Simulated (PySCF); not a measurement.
Species: C4H6F4O.
Numbering: `[OH:1][C@@H:2]([CH:3]([F:4])[F:5])[C@@H:6]([F:7])[CH2:8][F:9]` (hydrogens: H10 on O1; H11 on C2; H12 on C3; H13 on C6; H14, H15 on C8)

Structure used (GFN2-xTB), in Å, numbered top down from 1:
```
atom  x, y, z in Å
O1    -1.4359   -0.0234   -1.5878
C2    -0.4824    0.3595   -0.6366
C3    -1.2638    0.9112    0.5619
F4    -1.6352   -0.0760    1.4120
F5    -0.5101    1.7612    1.2903
C6     0.4104   -0.8275   -0.2305
F7     0.9362   -1.3533   -1.3966
C8     1.5442   -0.4407    0.7127
F9     2.1743    0.6937    0.2782
H10   -0.9910   -0.5003   -2.3011
H11    0.1570    1.1715   -1.0203
H12   -2.1696    1.4347    0.2262
H13   -0.1914   -1.6284    0.2158
H14    2.2951   -1.2365    0.7387
H15    1.1578   -0.2377    1.7151
```

Level of theory: B3LYP/def2-SVPD in PySCF (dipole) on a GFN2-xTB geometry, gas phase.

Masses are those of the commonest isotopes; rigid-rotor values at the optimised geometry. The values belong to one conformer with, in the numbering `[OH:1][C@@H:2]([CH:3]([F:4])[F:5])[C@@H:6]([F:7])[CH2:8][F:9]`, H–O1–C2–C3 -171°, O1–C2–C3–F4 86°, O1–C2–C6–F7 54°, C2–C6–C8–F9 -46°.

**Question.** Give the principal moments of inertia and the rotational constants in GHz.

**Answer.** Ia = 270.86, Ib = 359.38, Ic = 498.08 u·Å²; 505379 MHz·u·Å²/I gives 1866, 1406 and 1015 MHz, that is A = 1.8659, B = 1.4062, C = 1.0146 GHz.

**Question.** Classify the top.

**Answer.** An asymmetric top. Ray's parameter κ = (2B − A − C)/(A − C) = -0.080; −1 is the prolate and +1 the oblate limit.

**Question.** Is it planar, by Δ = Ic − Ia − Ib?

**Answer.** Not planar: Δ = Ic − Ia − Ib = -132.16 u·Å². For a rigid frame Δ = −2 Σ m c², so Σ m c² = 66.08 u·Å² lies off the ab plane: 8.44 from hydrogen and 57.64 from heavier atoms. The atom farthest from that plane is 1.52 Å away.

**Question.** Give the other two planar moments, Paa and Pbb, and the rms extents of the mass along the axes.

**Answer.** Paa = Σ m a² = (Ib + Ic − Ia)/2 = 293.31 and Pbb = Σ m b² = (Ia + Ic − Ib)/2 = 204.78 u·Å². With the mass M = 146.04 u, the rms extents √(P/M) along a, b and c are 1.42, 1.18, 0.67 Å.

**Question.** List the rotational levels J(Ka,Kc) to J = 2 (MHz).

**Answer.** Above 0(0,0):
J = 1: 1(0,1) 2421, 1(1,1) 2880, 1(1,0) 3272
J = 2: 2(0,2) 7098, 2(1,2) 7331, 2(1,1) 8505, 2(2,1) 9884, 2(2,0) 10049
Those of J = 1 are B + C, A + C and A + B.

**Question.** Which types of transition are allowed, and where do some lines up to J = 5 fall?

**Answer.** The dipole components are |μa| = 0.32 D, |μb| = 0.61 D, |μc| = 0.70 D. Intensities carry the squares of the components, which stand as 0.21 : 0.76 : 1.00 (a : b : c). Some lines, for components of 0.1 D or more:

| type | branch | J(Ka,Kc) | MHz | lower level (cm⁻¹) |
| --- | --- | --- | --- | --- |
| b | Q | 3(3,0) ← 3(2,1) | 2720 | 0.595 |
| b | Q | 3(2,2) ← 3(1,3) | 3229 | 0.464 |
| c | R | 1(1,0) ← 0(0,0) | 3272 | 0.000 |
| a | Q | 4(1,3) ← 4(1,4) | 3618 | 0.753 |
| b | Q | 5(4,1) ← 5(3,2) | 3679 | 1.458 |
| c | Q | 4(4,1) ← 4(3,1) | 4103 | 1.025 |
| b | Q | 5(4,2) ← 5(3,3) | 4520 | 1.427 |
| c | R | 3(1,2) ← 2(0,2) | 9121 | 0.237 |
| c | R | 3(3,1) ← 2(2,1) | 10628 | 0.330 |
| b | R | 5(1,5) ← 4(0,4) | 10742 | 0.752 |
| b | R | 5(1,4) ← 4(2,3) | 11539 | 0.890 |
| b | R | 5(2,4) ← 4(1,3) | 12236 | 0.874 |
| a | R | 5(3,2) ← 4(3,1) | 12986 | 1.025 |
| a | R | 5(2,3) ← 4(2,2) | 13028 | 0.945 |
| c | R | 4(4,0) ← 3(3,0) | 14280 | 0.686 |
| b | R | 5(3,3) ← 4(2,2) | 14440 | 0.945 |
| c | R | 5(3,3) ← 4(2,3) | 16078 | 0.890 |
| b | R | 5(3,2) ← 4(2,3) | 17016 | 0.890 |

No frequency check. No vibrational averaging or centrifugal distortion is included, and the geometry carries the error of its method.

Timing: the TDDFT B3LYP/def2-SVPD run behind this (15 atoms in its input) needed 56 s on one thread (processor not recorded).
